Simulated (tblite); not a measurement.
CH3O, charge -1, singlet, geometry from GFN2-xTB (a state made from the parent by changing its charge); GFN1-xTB (tblite).

tblite was given this input:
```
$ tblite run mol.xyz --method gfn1 --charge -1 --spin 0 --efield 0,0,0.1 --json tblite.json --no-restart

# file mol.xyz
5

C     -0.51390156     0.07626767     0.02223563
O      0.76449148    -0.11345749    -0.03307821
H     -1.00021609    -0.07494676     1.06091615
H     -0.87862308     1.13345583    -0.27366344
H     -1.15368332    -0.60845513    -0.65604075
```

What the program printed (banner, timings and long lists left out):

```
xTB calculator
 | screened Coulomb repulsion
 | Coulomb electrostatics
 |  * isotropic Klopman-Ohno-Mataga-Nishimoto electrostatics
 |  * onsite third-order electrostatics
 | DFT-D3(BJ) dispersion correction
 | Interactions (1)
 | [1] electric field

halogen bonding energy    0.0000000000000E+00 Eh
repulsion energy          4.9911007666136E-02 Eh
dispersion energy        -5.6275764180974E-04 Eh
interaction energy        0.0000000000000E+00 Eh
number of electrons       1.4000000000000E+01 e
integral cutoff           1.9731147476801E+01 bohr

------------------------------------------------------------
  cycle        total energy    energy error   density error
------------------------------------------------------------
      1     -8.434745056240  -8.4840933E+00   4.1792724E-01
      2     -8.575073906021  -1.4032885E-01   2.1354435E-01
      3     -8.588132932780  -1.3059027E-02   8.8436515E-02
      4     -8.586960250696   1.1726821E-03   4.2975839E-02
      5     -8.589826330745  -2.8660800E-03   1.8949228E-02
      6     -8.590528779648  -7.0244890E-04   4.1582759E-04
      7     -8.590528873894  -9.4246444E-08   3.4947483E-04
      8     -8.590529103231  -2.2933686E-07   5.0341995E-05
      9     -8.590529108769  -5.5382792E-09   1.5353078E-06
------------------------------------------------------------

electronic energy        -8.6398773587935E+00 Eh
total energy             -8.5905291087692E+00 Eh

Post processing:
 | Mayer-Wiberg bond orders

[Info] JSON dump of results written to 'tblite.json'
```
